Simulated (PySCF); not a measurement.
Induced dipoles and field energies

Compound: Al(NMe2Et)F3, C4H11AlF3N.
Cartesian coordinates in Å at the PBE0-D3(BJ)/def2-SVP level; atoms count from 1:
```xyz
20
C4H11AlF3N angstrom
Al     0.4343   -0.0674   -1.8753
N      0.3977   -0.0815    0.1198
C      1.4690   -1.0112    0.5231
C      0.7023    1.2813    0.5846
C     -0.9051   -0.5854    0.6282
C     -2.0924    0.2970    0.3036
H      1.5609   -1.0433    1.6214
H      2.4140   -0.6842    0.0712
H      1.2294   -2.0140    0.1448
H     -0.0296    1.9851    0.1701
H      0.6950    1.3309    1.6865
H      1.6958    1.5616    0.2099
H     -1.0391   -1.5772    0.1721
H     -0.8101   -0.7277    1.7206
H     -3.0142   -0.2301    0.5875
H     -2.1411    0.5304   -0.7694
H     -2.0719    1.2463    0.8580
F      2.0579    0.2543   -2.1381
F     -0.6016    1.1728   -2.3184
F     -0.0886   -1.6234   -2.2009
```

Level: B3LYP/def2-SVPD (PySCF); nuclei fixed, core orbitals frozen in the response. Permanent dipole (-0.453, 0.015, 6.172) D (1 au = 2.5417 D). Static polarisability (au):

```
x   81.01 -1.21 -0.89
y   -1.21 74.56 -0.18
z   -0.89 -0.18 76.40
```

Only the terms in μ and α are kept: μ(F) = μ + αF and ΔE = −μ·F − ½ F·αF.

Problem. What do fields of 0.257 V/Å (0.005 au) along the six axis directions do?

Solution. 
```tsv
field along	induced x (D)	induced y (D)	induced z (D)	total size (D)	−μ·F (kJ/mol)	−½F·αF (kJ/mol)
+x	1.030	-0.015	-0.011	6.188	+2.340	-2.659
−x	-1.030	0.015	0.011	6.359	-2.340	-2.659
+y	-0.015	0.948	-0.002	6.262	-0.077	-2.447
−y	0.015	-0.948	0.002	6.260	+0.077	-2.447
+z	-0.011	-0.002	0.971	7.158	-31.877	-2.507
−z	0.011	0.002	-0.971	5.220	+31.877	-2.507
```

Problem. For the field (-0.0015, -0.0020, -0.0020) au, what is the induced dipole, and what angle does it make with the field?

Solution. αF = (-0.298, -0.373, -0.384) D, at 1.4° to the field. The polarisability along this direction, F·αF/F², is 75.32 au, against a mean of 77.32 au.

Problem. At what field along the permanent dipole would the induced dipole along it equal the permanent one, in this linear picture?

Solution. The polarisability along the dipole is 76.55 au, so F = 2.4348 au / 76.55 au = 0.0318 au = 1.64 V/Å; higher-order terms are ignored.

Problem. What field makes μF equal to kT at 200 K?

Solution. kT = 0.6334 × 10⁻³ Eh, so F = 0.00026 au = 1.34 MV/cm.

Problem. Induction energy −ᾱe²/2R⁴ of a unit charge at 6 Å, the molecule taken as a point?

Solution. R = 11.34 bohr, so the energy is −77.3/(2 × 11.34⁴) Eh = -6.14 kJ/mol. The charge–dipole term at its most favourable orientation, −μe/R², is -49.7 kJ/mol.

Isolated species at its PBE0-D3(BJ)/def2-SVP geometry (one conformer only).

The TDDFT B3LYP/def2-SVPD run behind this (20 atoms in its input) needed 48 s of wall time on 2 threads of Intel Xeon 6975P-C, with a peak memory of 1.8 GiB. The host was shared with other jobs, which can slow a run.
